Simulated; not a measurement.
PBE against B3LYP (VWN5) for [Ta(O)F2]+, multiplicity 1. Each level is taken at its own relaxed geometries (where no basis is named, def2-TZVP with def2 ECPs; DFT functionals carry a dispersion term only where D3 is named).

The structure compared is the lowest at B3LYP (VWN5) among those that both levels reach and that pass the checks made (modes over 15 cm⁻¹, clear bonding, no singlet with degenerate open orbitals and, where defined, T1 under 0.022 for singlets or 0.03 for open shells and <S²> within 0.1 of the pure value). Its geometry at B3LYP (VWN5):

```xyz
4

Ta     0.1945     0.4436     0.1714
O      1.4146    -0.5972    -0.3491
F     -0.7081    -0.4937     1.4558
F     -0.9010     0.6472    -1.2781
```
Charge +1, spin multiplicity 1.

```csv
quantity,PBE,B3LYP (VWN5),PBE − B3LYP (VWN5)
mean F–Ta bond (Å),1.831,1.828,+0.003
mean O–Ta bond (Å),1.696,1.686,+0.010
highest mode (cm⁻¹),1029,1065,-35
harmonic zero-point energy (kcal/mol),4.59,4.67,-0.09
```

The ab initio and DFT runs are restricted. Only some starts were tried; other isomers or loose complexes may lie lower. Modes are matched by rank, not by symmetry. 

B3LYP (VWN5) is itself an approximate functional, so these are differences between two approximations. Differences are taken before rounding.
Like structures have the same bonds, angles within 12° and torsions within 30°; open shells and d-metal species must also agree within 0.045 Å and 12 % in the top mode, and such a diatomic may not be both longer by over 0.015 Å and stiffer by over 3 % at one level, to screen out the grossest mismatches of electronic state.
Spin–orbit coupling is left out, which matters for heavy atoms.
Bonds are judged by distance (1.2 times the sum of covalent radii, 1.32 for bridging hydrogen, 1.5 where pieces are held stiffly; atoms across a flat four-ring of two O, N, S or halogen bridges, and doubly bridged s-block atoms, are not joined).
